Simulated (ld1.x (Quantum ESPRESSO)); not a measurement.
# What one change does to a pseudopotential (Po, TM)

* Element: Po
* Generator: ld1.x (Quantum ESPRESSO) 7.5
* Type: norm-conserving Troullier–Martins (Kleinman–Bylander form)
* Functional: BLYP
* Relativity: scalar-relativistic
* Frozen core: [Xe] 4f14 5d10
* Valence charge: 6
* Reference configuration: 6s2 6p4
* Partial waves: 6s (bound): rc 1.45 bohr; 6p (bound): rc 2.10 bohr
* Local potential: all-electron potential smoothed inside 1.10 bohr (lloc = -1)
* Core correction: none

All-electron outer shells of the reference configuration (BLYP, scalar-relativistic, ld1.x):

```tsv
shell	level (eV)	outermost node (bohr)	outermost maximum (bohr)
5p	-105.95	0.47	0.83
5d	-32.99	0.50	0.99
6s	-16.80	0.96	1.79
6p	-5.48	1.11	2.30
```

Change: all radii scaled by about 0.91 (s 1.32, p 1.92 bohr); local potential all-electron potential smoothed inside 1.00 bohr (lloc = -1).

Cutoffs: the cutoffs (Ry, on a coarse ladder) from which the occupation-weighted sum of valence levels, in a spherical-Bessel basis at the reference potential, stays within 10 and 1 mRy of its value at 400 Ry; they do not see the model core or the augmentation charge, which bear on the density cutoff. Errors are all-electron minus pseudo energies relative to the spin-unpolarised reference configuration.

Task: What does the change do?

Result: The potential gets harder (55 Ry and 160 Ry → 140 Ry and 230 Ry); both files keep a bound ghost (d, p, s); of the 6 tests that both files solve, the error grows in 3 and shrinks in 2 by more than 15 % and 0.3 meV (median size 28.9 → 34.2 meV). A smaller radius makes the pseudo-wave follow the all-electron one further in, where it bends more sharply, so more plane waves are needed.

```csv
quantity,base,changed
"cutoff, loose",55 Ry,140 Ry
"cutoff, tight",160 Ry,230 Ry
loose cutoff by channel (10 mRy a level),"s 40 Ry, p 18 Ry","s 120 Ry, p 25 Ry"
bound ghosts,"s, p, d","s, p, d"
tests with a reliable result,6 of 7,6 of 7
"error for 6s2 6p3, meV [ΔE 9.08 eV]",+9.5,+7.5
"error for 6s2 6p2, meV [ΔE 25.99 eV]",+65,+45
"error for 6s0 6p6, meV [ΔE 23.34 eV]",+233,+363
"error for 6s1 6p5, meV [ΔE 11.50 eV]",+37,+43
"error for 6s2 6p4.3, meV [ΔE -1.34 eV]",+1.4,+1.4
"error for 6s1 6p4, meV [ΔE 21.25 eV]",+21,+26
```

 A true bound ghost makes a file unfit for plane-wave use even where its test errors are small: the radial tests pick states by their node count and pass the ghost by.

Time and hardware: of two timed runs behind this, the shorter took 4.5 s of wall time and the longer 4.7 s, on one thread (processor not recorded).
